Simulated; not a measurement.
Ba3+, 53 electrons, occupied as [Kr] 4d10 5s2 5p4 5d1 (not the ground configuration).

Calculated with a radial shooting solver on a logarithmic mesh with Libxc functionals: scalar-relativistic Kohn-Sham, PBE, spin-polarised, spherical densities, finite nucleus; open shells are filled with parallel spins first (spin-orbit coupling, left out, can overturn this in heavy ions); Fermi nuclear charge, rms radius 4.8378 fm.

Energy parts (eV):
total: -221300.85
kinetic: 233605.03
electron-nucleus: -533992.35
Hartree: 84437.78
exchange-correlation: -5351.31

Orbitals (lengths in bohr, moments of r in powers of bohr; r(max) is where P^2 peaks):
orbital  occ.  eigenvalue (eV)   r(max)      <r^4>      <r^2>   <1/r>
1s up       1        -37285.74  0.01643  2.074e-06  0.0008885   60.69
1s down     1        -37285.62  0.01643  2.074e-06  0.0008885   60.69
2s up       1        -5917.647  0.09288  0.0003467    0.01421   13.96
2s down     1        -5917.545  0.09288  0.0003467    0.01421   13.96
2p up       3        -5309.702  0.07463  0.0002524    0.01129   13.27
2p down     3        -5309.568  0.07463  0.0002524    0.01129   13.27
3s up       1        -1271.691   0.2663    0.01438    0.09739   5.044
3s down     1        -1271.571   0.2663    0.01437    0.09738   5.044
3p up       3        -1076.755   0.2606    0.01504    0.09744   4.784
3p down     3        -1076.617   0.2606    0.01504    0.09743   4.784
3d up       5        -793.5635   0.2151    0.01272    0.08387   4.535
3d down     5        -793.4167   0.2151    0.01272    0.08386   4.535
4s up       1        -272.2899   0.6248     0.3819     0.5118   2.085
4s down     1        -271.9901   0.6250     0.3813     0.5117   2.084
4p up       3        -209.3666   0.6534     0.5071     0.5813   1.920
4p down     3        -209.0665   0.6536     0.5047     0.5805   1.921
4d up       5        -117.9636   0.6947     0.9008     0.7409   1.657
4d down     5        -117.5744   0.6948     0.8830     0.7357   1.660
4f up       0         -25.1354   0.8087      10.36      2.072   1.050
4f down     0         -23.9277   0.7991      9.252      1.937   1.080
5s up       1         -60.5691    1.458      11.67      2.848  0.8251
5s down     1         -58.2874    1.445      11.53      2.820  0.8337
5p up       3         -44.7506    1.635      19.95      3.688  0.7173
5p down     1         -42.2739    1.623      20.35      3.703  0.7202
5d up       1         -24.3482    2.104      67.55      6.626  0.5309
5d down     0         -22.1212    2.134      76.04      6.995  0.5167
6s up       0         -20.8152    3.283      250.5      13.44  0.3724
6s down     0         -19.4937    3.305      261.1      13.70  0.3674
6p up       0         -16.4473    3.817      445.8      17.96  0.3206

The highest occupied level is 5d up at -24.348 eV. The configuration is held as typed, so some empty levels lie below it. Summed over all electrons, <r^2> = 40.67 bohr^2, which gives a Langevin (diamagnetic) susceptibility term of -32.2 x 10^-6 cm^3/mol.

Cost: the run behind this took 0.34 s of wall time on one thread (processor not recorded).
